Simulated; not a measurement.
Reaction (formal exchange of groups at a C–Sb bond): `[OH][SbH][CH2][SiH3]` + `[SH][GeH3]` → `[SiH3][CH2][GeH2][SH]` + `[OH][SbH2]`

Calculated with an electronic-structure code (gas phase, PBE0-D4/def2-TZVP geometries, no zero-point term in ΔE). CCSD(T)/CBS adds triple-zeta CCSD(T) − MP2 to the extrapolated MP2 energy (def2 sets, frozen cores). Functionals use def2-TZVPP. B3LYP here is the variant with VWN-RPA as its local correlation; programs differ in this. Elements past krypton have def2 core potentials. For Ge, Sb outer-core shells are correlated without core-valence functions, which leaves a few kJ/mol of doubt a bond. Scalar relativity is left out up to krypton. One conformer a species, not always the lowest.

| level | ΔE (kcal/mol) | difference from CCSD(T)/CBS |
| --- | --- | --- |
| PBE-D4 | -0.1 | -0.4 |
| r2SCAN-D4 | -0.2 | -0.5 |
| PBE0-D4 | -0.6 | -0.9 |
| B3LYP-D4 | -0.1 | -0.4 |
| ωB97X-V | -0.5 | -0.8 |
| B2PLYP | 0.0 | -0.3 |
| PBE | -0.1 | -0.4 |
| r2SCAN | -0.1 | -0.4 |
| PBE0 | -0.5 | -0.8 |
| B3LYP | 0.0 | -0.3 |
| HF/def2-TZVPP | -0.9 | -1.2 |
| MP2/def2-TZVPP | 0.0 | -0.3 |
| SCS-MP2/def2-TZVPP | -0.1 | -0.4 |
| MP2/def2-QZVPP | 0.5 | 0.2 |
| SCS-MP2/def2-QZVPP | 0.4 | 0.1 |
| CCSD/CBS(def2) | 0.0 | -0.3 |
| CCSD(T)/CBS | 0.3 | 0 |

Largest T1 diagnostic among the species: 0.014.

CCSD(T)/CBS has its own doubt, a few kJ/mol and more with outer-core shells, so smaller differences from it don't rank the levels.

Wall-clock times of runs on species here (5 to 12 atoms): PBE-D4/def2-TZVPP single point (4 runs), 1.2 to 3.1 s each; B3LYP-D4/def2-TZVPP single point (4 runs), 1.4 to 6.5 s each; MP2/def2-QZVPP single point (4 runs), 4.6 to 29 s each; CCSD(T)/def2-TZVPP single point (4 runs), 12 s to 4.5 min each. They ran on 2 to 4 threads of AMD EPYC 7B13 or Arm Neoverse V1 (where recorded). Some hosts were shared with other jobs. The program was a development build.
